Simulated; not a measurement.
A nudged elastic band was laid between two geometries of CH4ClFSSi (9 atoms, charge 0, multiplicity 1).

These are results of RKS PBE-D4/STO-3G, not measurements.

```yaml
movable_images: 7
climbing_image: yes
spring: 5.0 eV/Å²
optimiser: quadratic models (default)
start_path: through a guess of the saddle point
force_threshold: 0.03 eV/Å
iteration_limit: 60
end_points: relaxed
```

Initial state:

```xyz
9
Properties=species:S:1:pos:R:3
F 1.842 0.307 1.032
C 1.440 0.458 -0.306
S 0.427 -0.973 -0.957
Si -1.296 -0.658 0.237
Cl -2.273 1.167 -0.270
H 2.335 0.516 -0.986
H 0.853 1.412 -0.429
H -2.239 -1.744 -0.001
H -0.999 -0.532 1.662
```

Final state:

```xyz
9
Properties=species:S:1:pos:R:3
F 1.507 -0.062 1.012
C 1.115 0.259 -0.280
S -0.215 -0.951 -0.946
Si -2.131 -0.328 0.390
Cl -1.812 1.775 -0.201
H 1.978 0.220 -1.001
H 0.580 1.252 -0.338
H 0.227 -2.016 -0.192
H -1.161 -0.195 1.539
```

Task: Which bonds break or form, and what moves?

Result: Bonds broken: Si4–H8. Bonds formed: S3–H8.

Task: Give the energies along the band, and the barrier.

Result: The run converged. The highest image is number 5 of 0 to 8, 2.95 eV above the first end and 0.96 eV above the last; the last end lies 1.99 eV above the first. Beside the main top the profile has a ripple of under 15 meV (maxima at images 2, 5), which may be a very shallow well or noise. Neighbouring images differ by up to 2.8 eV, so the band resolves the path poorly. A vibrational analysis at the climbing image gives one clearly imaginary mode, 798i cm⁻¹: a first-order saddle point. The orbitals stay closed-shell, which can raise the energy where a bond breaks towards radicals; this wasn't checked here. Limits of this set-up: minimal basis.

| image | path coordinate (Å) | energy (eV) | Si4–H8 (Å) | S3–H8 (Å) |
| --- | --- | --- | --- | --- |
| 0 | 0.00 | 0.00 | 1.46 | 2.94 |
| 1 | 1.30 | 0.07 | 1.46 | 2.90 |
| 2 | 2.59 | 0.07 | 1.46 | 2.90 |
| 3 | 3.89 | 0.06 | 1.46 | 2.97 |
| 4 | 5.19 | 0.20 | 1.46 | 2.93 |
| 5 | 6.48 | 2.95 | 1.64 | 1.67 |
| 6 | 7.86 | 2.13 | 2.81 | 1.37 |
| 7 | 9.24 | 2.02 | 2.89 | 1.38 |
| 8 | 10.61 | 1.99 | 2.96 | 1.38 |

Task: What is the geometry of the highest image?

Result: 
```xyz
9
Properties=species:S:1:pos:R:3
F 1.278 0.874 0.957
C 1.395 0.301 -0.317
S -0.235 0.142 -1.233
Si -1.568 -0.751 0.558
Cl -3.243 0.590 0.429
H 1.870 -0.718 -0.249
H 2.045 0.939 -0.978
H -0.757 -1.361 -0.725
H -0.696 -0.064 1.543
```

Run time: 7.2 min on 1 thread of Intel(R) Xeon(R) 6975P-C (Granite Rapids), with other jobs on the host, peak memory 0.11 GiB.
